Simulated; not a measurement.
Question: These are the eigenvalues of the occupied orbitals of an atom or ion with whole-number occupations (eV). Method: Dirac Kohn-Sham, BLYP, spin-unpolarised, spherical densities, point nucleus; computed with a radial shooting solver on a logarithmic mesh with Libxc functionals.

orbital  eigenvalue
1s1/2     -141250.9
2s1/2     -33861.07
2p1/2     -33133.78
2p3/2     -27976.54
3s1/2     -13877.91

Which element is it, and in what charge state? The configuration may be excited. Open shells, if any, fill j = l - 1/2 first.

Answer: Z = 97, berkelium, charge +86: Bk86+ in [Ne] 3s1. The list shows which subshells hold electrons but not how many an open one holds; the 1s level, -5190.9 hartree, gives Z - s = 101.9 by -(Z - s)^2/2, which with screening and relativity narrows Z to a few neighbours, and the depths of the outer levels then fix element, charge and occupations together.

Timing: the run behind this needed 0.04 s of wall time on one thread (processor not recorded).
